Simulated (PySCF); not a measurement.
Ligand exchange on a metal centre used in film growth or etching (Hf F-OCH3). Isolated molecules, 0 K electronic values unless said otherwise. One relaxed conformer stands for each flexible species; it need not be the lowest.

Calculation: TPSSh-D3(BJ)/def2-TZVP // r2SCAN-D4/def2-SVP run with PySCF 2.14.0. 

```csv
species,mean distance from the central atom to its bonded neighbours (Å),HOMO–LUMO gap (eV),HOMO (eV),charge on the central atom (Mulliken) (e)
0 of 4 F replaced by OCH3 ([Hf(F)4]),1.908,9.89,-11.02,1.69
1 of 4 F replaced by OCH3 ([Hf(F)3(OCH3)]),1.917,7.51,-8.24,1.65
2 of 4 F replaced by OCH3,1.925,7.12,-7.56,1.60
3 of 4 F replaced by OCH3 ([Hf(F)(OCH3)3]),1.934,6.82,-7.02,1.55
```
